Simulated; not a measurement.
Isolated molecules relaxed with PBE0-D4/def2-TZVP; ΔE leaves out vibrations. CCSD(T)/CBS adds triple-zeta CCSD(T) − MP2 to the extrapolated MP2 energy (def2 sets, frozen cores). This one scheme is used for every species. Functionals use def2-TZVPP. B3LYP here is the variant with VWN-RPA as its local correlation; programs differ in this. HSE06 is defined as in plane-wave codes. def2 core potentials past Kr. For Ta outer-core shells are correlated without core-valence functions, which leaves a few kJ/mol of doubt a bond. Each species was taken in one conformer, which may not be the lowest.

Reaction (ligand exchange at a Ta–Cl bond): `[CH3][Ta](=[S])([Cl])[Cl]` + NH₃ → `[CH3][Ta]([NH2])(=[S])[Cl]` + HCl

`[CH3][Ta](=[S])([Cl])[Cl]`:

Z-matrix (Å, degrees):
```
C
Ta 1 2.123
H 1 1.097 2 109.1
H 1 1.094 2 110.8 3 120.1
H 1 1.094 2 110.8 3 -120.1
S 2 2.143 1 103.6 3 -180.0
Cl 2 2.280 1 106.9 3 -62.5
Cl 2 2.281 1 106.9 3 62.6
```

NH₃:

Z-matrix (Å, degrees):
```
N
H 1 1.013
H 1 1.013 2 107.1
H 1 1.013 2 107.1 3 -114.5
```

`[CH3][Ta]([NH2])(=[S])[Cl]`:

Z-matrix (Å, degrees):
```
C
Ta 1 2.143
H 1 1.096 2 109.2
H 1 1.097 2 110.1 3 -118.9
H 1 1.093 2 112.5 3 119.8
N 2 1.950 1 105.4 3 -178.9
S 2 2.153 1 105.6 3 -65.6
Cl 2 2.304 1 107.7 3 58.2
H 6 1.009 2 126.4 1 110.9
H 6 1.013 2 123.0 1 -73.1
```

HCl:

Z-matrix (Å, degrees):
```
Cl
H 1 1.279
```

| level | ΔE (kJ/mol) | difference from CCSD(T)/CBS |
| --- | --- | --- |
| PBE0-D4 | 61.1 | 2.3 |
| B3LYP-D4 | 59.8 | 1.0 |
| r2SCAN0-D4 | 62.7 | 3.9 |
| HSE06-D4 | 61.5 | 2.7 |
| ωB97M-V | 57.6 | -1.2 |
| B3LYP | 59.3 | 0.5 |
| r2SCANh | 62.9 | 4.1 |
| MP2/def2-TZVPP | 66.3 | 7.5 |
| CCSD(T)/def2-TZVPP | 56.4 | -2.4 |
| CCSD/CBS(def2) | 57.0 | -1.8 |
| CCSD(T)/CBS | 58.8 | 0 |

Largest T1 diagnostic among the species: 0.020.

Leaving LDA and LC-ωPBE aside and taking each functional with its dispersion term where it has one, the values, not all of them listed here, spread over 11.2 kJ/mol, from CAM-B3LYP-D4 to B97M-V. LDA lies −6.2 kJ/mol from PBE without D4. At CCSD(T), def2-SVP lies −8.0 kJ/mol from the extrapolated value and def2-TZVPP −2.4 kJ/mol.

CCSD(T)/CBS has its own doubt, a few kJ/mol and more with outer-core shells, so smaller differences from it don't rank the levels.

Wall-clock times of runs on species here (2 to 10 atoms): PBE0-D4/def2-TZVPP single point (4 runs), 0.2 to 22 s each on 2 to 4 threads, plus one NVIDIA H100 GPU for one of the runs; r2SCAN0-D4/def2-TZVPP single point (4 runs), 0.55 to 22 s each on 2 to 4 threads, plus one NVIDIA H100 GPU for one of the runs; LC-wPBE/def2-TZVPP single point (2 runs), 0.75 to 23 s each on 2 threads, plus one NVIDIA H100 GPU for one of the runs; PBE0-D4/def2-TZVP vibrational analysis (4 runs), 1.5 s to 3.3 min each on 2 to 4 threads, plus one NVIDIA H100 GPU for one of the runs. They ran on AMD EPYC 7R13 or Arm Neoverse V1 (where recorded). Some hosts and some GPUs were shared with other jobs. The program was a development build.
